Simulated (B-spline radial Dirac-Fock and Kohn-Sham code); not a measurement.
The computed values come from a radial B-spline solver: Dirac-Fock (average of configuration) total-energy differences with a finite nucleus, the Breit interaction including its frequency dependence, and self-energy and vacuum-polarisation corrections. Free neutral atoms.

Problem. Order these X-ray lines by photon energy, lowest first.
A. Pr Lβ15
B. Cf Mβ
C. La Lγ1
D. Ti Kβ3
E. Lu Lβ7
F. Fe Kα1

Solution. B (3947.9 eV), D (4930.7 eV), C (5789.6 eV), A (5845.4 eV), F (6401.8 eV), E (9182.2 eV).
